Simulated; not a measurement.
He+, 1 electrons, occupied as 1s1.

All-electron calculation, non-relativistic Kohn-Sham, AM05, spin-polarised, spherical densities, point nucleus; open shells are filled with parallel spins first. Program: a radial shooting solver on a logarithmic mesh with Libxc functionals.

Energy parts (eV):
part                    energy
total                  -53.272
kinetic                 52.843
electron-nucleus      -107.243
Hartree                 16.674
exchange-correlation   -15.545

Orbitals (lengths in bohr, moments of r in powers of bohr; r(max) is where P^2 peaks; r(90%) holds 90 % of the orbital's charge):
1s up: occ. 1; eigenvalue (eV) -41.2385; r(max) 0.5035; r(90%) 1.37; <1/r> 1.971

The highest occupied level is 1s up at -41.239 eV. Virial ratio -V/T = 2.00812. The density falls to 0.001 e/bohr^3 at r = 2.00 bohr. The electron density at the nucleus is 2.493 e/bohr^3. The spin density at the nucleus is 2.493 e/bohr^3 (1s 2.493), a Fermi contact field of 131 T.

The run behind this took 0.03 s of wall time on one thread (processor not recorded).
